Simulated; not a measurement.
Neutral hassium, configuration [Rn] 5f14 6d6 7s2.

Method: Dirac Kohn-Sham, PBE, spin-unpolarised, spherical densities, finite nucleus; open shells fill j = l - 1/2 first; Fermi nuclear charge, rms radius 5.97 fm (estimated from 0.836 A^(1/3) + 0.57 fm); computed with a radial shooting solver on a logarithmic mesh with Libxc functionals.

Energy parts (eV):
| part | energy |
|---|---|
| total | -1166316.63 |
| kinetic | 1601257.57 |
| electron-nucleus | -3171273.27 |
| Hartree | 421462.53 |
| exchange-correlation | -17763.46 |

Orbitals (lengths in bohr, moments of r in powers of bohr; r(90%) holds 90 % of the orbital's charge):
orbital  occ.  eigenvalue (eV)  r(90%)       <r^4>      <r^2>
1s1/2       2        -173472.1  0.0199   7.873e-08  0.0001601
2s1/2       2        -34621.27  0.0695   9.692e-06   0.002289
2p1/2       2        -33672.47  0.0589   5.157e-06   0.001497
2p3/2       4        -24840.54  0.0759  0.00001385   0.002647
3s1/2       2        -9172.279   0.169   0.0003470    0.01503
3p1/2       2        -8713.547   0.161   0.0002824    0.01319
3p3/2       4        -6596.362   0.193   0.0005761    0.01917
3d3/2       4        -5876.521   0.171   0.0003495    0.01409
3d5/2       6        -5498.246   0.179   0.0004208    0.01562
4s1/2       2        -2557.779   0.351    0.006579    0.06781
4p1/2       2        -2336.323   0.349    0.006393    0.06608
4p3/2       4        -1742.264   0.407     0.01185    0.09053
4d3/2       4        -1396.195   0.405     0.01140    0.08657
4d5/2       6        -1296.581   0.420     0.01329    0.09368
4f5/2       6        -841.3752   0.405     0.01128    0.08149
4f7/2       8        -812.5371   0.412     0.01212    0.08465
5s1/2       2        -632.5140   0.688     0.09906     0.2669
5p1/2       2        -535.8876   0.707      0.1099     0.2790
5p3/2       4        -371.3357   0.826      0.2050     0.3808
5d3/2       4        -230.3505   0.899      0.2853     0.4395
5d5/2       6        -206.5987   0.938      0.3376     0.4777
6s1/2       2        -103.0739    1.45       1.981      1.182
6p1/2       2         -70.6240    1.59       2.830      1.392
5f5/2       6         -44.1258    1.21      0.9769     0.7413
6p3/2       4         -40.2885    1.97       6.621      2.104
5f7/2       8         -39.6407    1.25       1.098     0.7820
7s1/2       2          -7.5324    4.14       128.3      8.959
6d3/2       4          -6.0312    3.12       43.95      4.763
6d5/2       2          -4.1597    3.49       70.84      5.876
7p1/2       0          -2.3426    5.90       530.4      17.07

The highest occupied level is 6d5/2 at -4.160 eV. Summed over all electrons, <r^2> = 83.24 bohr^2, which gives a Langevin (diamagnetic) susceptibility term of -65.9 x 10^-6 cm^3/mol. The density falls to 0.001 e/bohr^3 at r = 4.63 bohr. The electron density at the nucleus is 2.46e+07 e/bohr^3. For comparison, the ionisation energy in NIST's Atomic Spectra Database is 7.6 eV (semi-empirical). In exact Kohn-Sham theory the highest level is minus the ionisation energy, but local and semilocal functionals leave it too shallow, through self-interaction and a potential that decays too fast; potentials with the right tail come closer.

Beside tabulated values, note that spin-unpolarised runs miss the spin-polarisation part of the exchange energy of open shells.

Cost: the calculation behind this took 0.32 s of wall time on one thread (processor not recorded).
